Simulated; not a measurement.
A nudged elastic band was laid between two geometries of CH5AlOS (9 atoms, charge 0, multiplicity 1).

Computed with RKS B3LYP-D4/cc-pVDZ.

```yaml
movable_images: 7
climbing_image: yes
spring: 5.0 eV/Å²
optimiser: quadratic models (default)
start_path: through a guess of the saddle point
force_threshold: 0.03 eV/Å
iteration_limit: 56
end_points: relaxed
```

Image 0:

```xyz
9
Properties=species:S:1:pos:R:3
C -0.018 1.021 -1.491
S 0.170 1.164 0.347
Al -0.005 -0.949 0.936
O 0.098 -1.420 2.593
H -0.156 -0.024 -1.808
H -0.892 1.611 -1.801
H 0.886 1.425 -1.967
H -0.227 -2.079 -0.142
H 0.233 -0.795 3.316
```

Image 8:

```xyz
9
Properties=species:S:1:pos:R:3
C 0.036 1.211 -1.116
S -0.183 -0.594 -1.497
Al -0.093 -1.463 0.511
O 0.135 -0.308 1.785
H 0.137 1.379 -0.036
H 0.937 1.565 -1.635
H -0.843 1.750 -1.496
H -0.229 -3.018 0.754
H 0.191 -0.569 2.712
```

(1) Which bonds break or form, and what moves?

(2) What energy profile does the band end with?

(3) What is the geometry of the highest image?

(4) What are the harmonic wavenumbers there?

Results:

(1) No bond is made or broken. The dihedral C1–S2–Al3–O4 goes from -180 to 0°.

(2) The run converged. The highest image is number 3 of 0 to 8, 5.4 kcal/mol above the first end and 5.6 kcal/mol above the last; the last end lies 0.2 kcal/mol below the first. A vibrational analysis at the climbing image gives one clearly imaginary mode, 96i cm⁻¹: a first-order saddle point.

```
image  path coordinate (Å)  energy (kcal/mol)  dihedral C1–S2–Al3–O4 (°)
    0                 0.00                0.0                       -180
    1                 0.98                1.1                       -152
    2                 1.97                3.9                       -119
    3                 2.95                5.4                        -87
    4                 4.02                3.6                        -50
    5                 5.09                2.0                        -26
    6                 6.16                0.2                          0
    7                 7.23                0.1                          2
    8                 8.30               -0.2                          0
```

(3) 
```xyz
9
Properties=species:S:1:pos:R:3
C -0.098 1.059 -1.261
S 1.378 0.250 -0.470
Al 0.314 -1.296 0.734
O -0.277 -0.935 2.319
H -0.714 0.334 -1.813
H -0.713 1.590 -0.520
H 0.303 1.790 -1.977
H 0.013 -2.762 0.241
H -0.117 -0.076 2.730
```

(4) 96i, 88, 120, 197, 407, 454, 497, 613, 675, 700, 839, 948, 962, 1326, 1453, 1455, 1935, 3044, 3135, 3145, 3851 cm⁻¹.

The run took 6.5 min on 1 thread of Arm Neoverse V2, with other jobs on the host, peak memory 0.18 GiB.
